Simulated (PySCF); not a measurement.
Compound: MoCpCl2(py), C10H10Cl2MoN (quartet state).
Structure used (PBE0-D3(BJ)/def2-SVP), in Å, numbered top down from 1:
```xyz
24
C10H10Cl2MoN angstrom
Mo     0.6921    1.1604    0.2016
C     -0.0343    0.3993    2.2731
C     -0.3105    1.7899    2.2062
C      0.9369    2.4756    2.1018
C      1.9712    1.5053    2.1126
C      1.3792    0.2165    2.2218
H     -0.7773   -0.3949    2.3470
H     -1.2953    2.2540    2.2159
H      1.0718    3.5522    2.0080
H      3.0359    1.7089    2.0076
H      1.9128   -0.7322    2.2570
Cl     2.6334    0.8833   -1.1460
Cl    -0.5175    2.7087   -1.1422
N     -0.2711   -0.4399   -0.9719
C     -1.5856   -0.3733   -1.2344
C     -2.2518   -1.3722   -1.9311
C     -1.5302   -2.4750   -2.3816
C     -0.1639   -2.5325   -2.1203
C      0.4304   -1.4943   -1.4146
H     -2.0925    0.5347   -0.8992
H     -3.3206   -1.2715   -2.1260
H     -2.0247   -3.2736   -2.9394
H      0.4489   -3.3656   -2.4681
H      1.5049   -1.4642   -1.2180
```

Computed with PBE0-D3(BJ)/def2-SVP geometry optimisation, gas phase, def2 core potentials past Kr in PySCF 2.14.0.

Which atoms are bound to Mo1, and at what distances?

8 atoms: N14 2.206 Å, C2 2.323 Å, C4 2.324 Å, C5 2.325 Å, C3 2.328 Å, C6 2.333 Å, Cl12 2.379 Å, Cl13 2.380 Å. The nearest atom not counted as bound is H10, at 3.01 Å.

List the angles at Mo1, the widest 15.

```
        angle  degrees  distance of the outer atoms (Å)
  C6–Mo1–Cl13    154.4                             4.60
   C4–Mo1–N14    153.1                             4.41
  C3–Mo1–Cl12    150.5                             4.55
   C5–Mo1–N14    141.7                             4.28
  C2–Mo1–Cl12    136.2                             4.36
  C5–Mo1–Cl13    130.3                             4.27
  C2–Mo1–Cl13    123.9                             4.15
   C3–Mo1–N14    117.8                             3.88
  C4–Mo1–Cl12    116.3                             4.00
   C6–Mo1–N14    107.2                             3.65
  C6–Mo1–Cl12    101.7                             3.66
Cl12–Mo1–Cl13     99.8                             3.64
  C4–Mo1–Cl13     98.5                             3.56
   C2–Mo1–N14     95.7                             3.36
  C3–Mo1–Cl13     95.2                             3.48
```

Describe the arrangement about Mo1 in numbers.

Angles from 35.5° to 154.4°. Some of the bound atoms are bonded to each other.

What are the other bond lengths?

C2–C3 and 3 like bonds 1.422 Å; C3–C4 1.427 Å; N14–C15, N14–C19 1.342 Å; C15–C16, C18–C19 1.389 Å; C16–C17, C17–C18 1.392 Å. (A selection.)

Give some angles away from the centre.

Mo1–C2–C3 72.4°, Mo1–C2–C6 72.5°, C3–C2–C6 108.5°, Mo1–N14–C15 119.7°, Mo1–N14–C19 121.2°, C15–N14–C19 119.1°, N14–C15–C16 122.2°, C15–C16–C17 118.9°, C16–C17–C18 118.7°.

What are the rotational constants (commonest isotopes, rigid rotor)?

A = 709.8, B = 353.4, C = 344.5 MHz: a near-prolate asymmetric top.

Point group: C1 (no symmetry element, even within 0.4 Å). Charge 0, quartet. ⟨S²⟩ = 3.771 (exact for a quartet: 3.75). PBE0-D3(BJ)/def2-SVP frequencies: not computed here.

The PBE0-D3(BJ)/def2-SVP geometry optimisation behind this (24 atoms in its input) took 95 min of wall time on one thread of Intel Xeon at 2.5 GHz, with a peak memory of 2.1 GiB. The host was shared, so the time is rough.
